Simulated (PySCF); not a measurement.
PySCF was given this input:
```python
from pyscf import gto, scf, dft

mol = gto.Mole()
mol.atom = '''
    C     0.00333613   -0.16861170   -1.16204150
    C    -0.00051194    0.02587429    0.17832093
    N    -0.00381510    0.19281948    1.32887713
    H     0.93232340   -0.24906440   -1.69689616
    H    -0.92256280   -0.24424744   -1.70292033
'''
mol.basis = '3-21g'
mol.spin = 1
mol.verbose = 4
mol.build()

mf = dft.UKS(mol)
mf.xc = 'lda,vwn'
mf.kernel()
```

### Question
What does this run give for the HOMO energy, <S^2>, Mulliken (on the basis functions themselves) charges in atom order?

### Answer

The HOMO energy is -5.94 eV and the <S^2> is 0.755. The Mulliken (on the basis functions themselves) charges in atom order is C1 -0.37, C2 0.25, N3 -0.42, H4 0.27, H5 0.27.

These values belong to the state on which the SCF converged, which isn't shown to be the lowest.
